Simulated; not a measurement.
A set of 12 reactions (ligand exchange), with CCSD(T)/CBS values in kJ/mol:

```tsv
reaction	ΔE
`C#[C][Al]([F])[F]` + CH₃SH → `C[S][Al]([F])[F]` + `C#C`	-42.6
`CC([SiH3])CO` + `[OH][Mg][Cl]` → `[SiH3][O][Mg][Cl]` + `CCCO`	-132.0
`F[SiH](F)S[SiH2]Cl` + `C[SiH2]N` → `C[SiH2]N[SiH2]Cl` + `F[SiH](F)S`	-12.1
`FC[SiH2][SiH3]` + `N=C(O)F` → `O/C(F)=N/[SiH3]` + `FC[SiH3]`	-47.2
`CO[Si]O` + HCl → `O[Si]Cl` + CH₃OH	7.1
`F[SiH2][SbH2]` + `C=N` → `C=N[SiH2][SbH2]` + H–F	80.9
`N#COC(F)[SiH3]` + `[SiH3]SS` → `[SiH3]SS[SiH3]` + `N#COCF`	-90.2
`[SiH3]O[SiH2]S` + `N[SiH3]` → `[SiH3]N[SiH2]O[SiH3]` + H₂S	-11.7
`BC(C)B[SiH3]` + `CB(C)O` → `CB(C)O[SiH3]` + `BC(B)C`	-96.5
`C[O][Sc]([OH])[OH]` + `O[SiH3]` → `[OH][Sc]([OH])[O][SiH3]` + CH₃OH	-24.3
`C[CH](C)[AlH][NH2]` + `[SiH3]N[SiH3]` → `[NH2][AlH][N]([SiH3])[SiH3]` + `CCC`	-129.8
`CB(N)C[SiH3]` + H₂S → `CB(N)S` + `C[SiH3]`	-53.2
```

Gas-phase electronic energies from the program, PBE0-D4/def2-TZVP geometries. CBS: MP2 limit from def2 TZ/QZ plus the TZ coupled-cluster correction, frozen cores. This one scheme is used for every species. DFT in def2-TZVPP. B3LYP here is the variant with VWN-RPA as its local correlation; programs differ in this. def2 core potentials past Kr. For Mg, Sb, Sc outer-core shells are correlated without core-valence functions, which leaves a few kJ/mol of doubt a bond. Scalar relativity is left out up to krypton. Each species was taken in one conformer, which may not be the lowest.

Task: Give the mean, mean absolute and largest difference (level minus CCSD(T)/CBS, kJ/mol) for: PBE-D4, r2SCAN-D4, PBE0-D4, B3LYP-D4, ωB97X-V, ωB97M-V, PBE, PBE0, HF/def2-TZVPP, CCSD/def2-TZVPP, HF/def2-QZVPP, MP2/def2-QZVPP, SCS-MP2/def2-QZVPP, MP2/CBS(def2). (Best estimate.)

Result: The calculation gave: 
| level | mean | mean absolute | largest |
| --- | --- | --- | --- |
| PBE-D4 | 6.1 | 9.6 | 25.3 |
| r2SCAN-D4 | 1.8 | 3.3 | 6.7 |
| PBE0-D4 | 3.4 | 6.6 | 16.3 |
| B3LYP-D4 | 0.4 | 1.5 | 3.3 |
| ωB97X-V | 2.1 | 2.4 | 7.6 |
| ωB97M-V | 1.3 | 2.5 | 5.6 |
| PBE | 6.8 | 9.7 | 25.3 |
| PBE0 | 4.0 | 6.6 | 16.3 |
| HF/def2-TZVPP | -6.1 | 11.8 | -29.6 |
| CCSD/def2-TZVPP | 0.1 | 3.3 | -6.2 |
| HF/def2-QZVPP | -6.6 | 12.7 | -32.0 |
| MP2/def2-QZVPP | -2.4 | 3.4 | -10.2 |
| SCS-MP2/def2-QZVPP | -2.7 | 4.1 | -12.2 |
| MP2/CBS(def2) | -2.5 | 4.1 | -9.9 |

The largest T1 diagnostic in the set is 0.016, for `C[O][Sc]([OH])[OH]` (customary mark 0.02).

CCSD(T)/CBS is a level of theory with its own doubt, and the functionals carry their triple-zeta basis error, so these figures describe this set and don't rank the functionals.

Wall-clock times of runs on species here (2 to 15 atoms): PBE-D4/def2-TZVPP single point (46 runs), 0.2 to 7 s each on 2 to 4 threads, plus one NVIDIA H100 GPU for 2 of the runs; wB97X-V/def2-TZVPP single point (46 runs), 0.4 to 19 s each on 2 to 4 threads, plus one NVIDIA H100 GPU for 2 of the runs; CCSD(T)/def2-QZVPP single point (12 runs), 0.75 to 87 s each on 2 to 4 threads, plus one NVIDIA H100 GPU for 2 of the runs; PBE0-D4/def2-TZVP vibrational analysis (37 runs), 1.2 s to 5.7 min each on 2 to 4 threads, plus one NVIDIA H100 GPU for one of the runs. They ran on various AMD EPYC, Arm Neoverse and Intel Xeon processors (where recorded). Some hosts and some GPUs were shared with other jobs. The program was a development build.
